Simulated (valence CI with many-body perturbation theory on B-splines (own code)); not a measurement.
## Cn⁷¹⁺: key properties

Level of theory: relativistic CI+MBPT: five valence electrons over a frozen Dirac-Fock core [Kr], a basis of 7 s, 7 p, 8 d, 6 f, 4 g, 1 h functions for each j, with the one-electron correlation potential Σ1 (screened to all orders), the two-electron term Σ2, the three-electron term Σ3, Breit, model QED; selected single and double excitations, second order for the rest, scaled by the run's own slope (own B-spline code, finite nucleus).

No measured spectrum was set against this ion. As an estimate, large intervals hold to a few tenths of a per cent, small ones and those within an open d or f shell to about a per cent. The list stops below the first excitations out of the core. Only levels of the ground parity were solved; by the run's estimate the other parity begins above the list, which can be wrong where configurations are misplaced. The start configuration was taken from a lighter ion of the sequence.

Levels are named by their leading jj configuration (3d3/2^4 stands for four electrons in 3d with j = 3/2), which in mixed levels can hold well under half, so a name can repeat and another be missing.

Rates and lifetimes use the calculated energies. Strong lines usually hold to 10 to 20 %, long lifetimes can be off by a factor of two.

Task: What is the ground level?

Result: (4d3/2^4 4d5/2) J=5/2, composition 29 % 4d5 2D + 21 % 4d5 2F + 21 % 4d5 4P, g = 1.210.

Task: How well does LS coupling describe the low levels?

Result: Among the lowest 10 levels the leading LS term, summed over configurations, holds 40 % on average. For single configurations the figures are 40 % in LS and 99 % in jj coupling. Terms mix most in the J = 5/2 level at 1188300 cm⁻¹, where the leading one holds 27 %.

Task: What is the ionisation energy?

Result: 5328.6 eV.

Cost: the run behind this took 62 s of wall time on one thread of Arm Neoverse V2. The host was shared with other jobs.
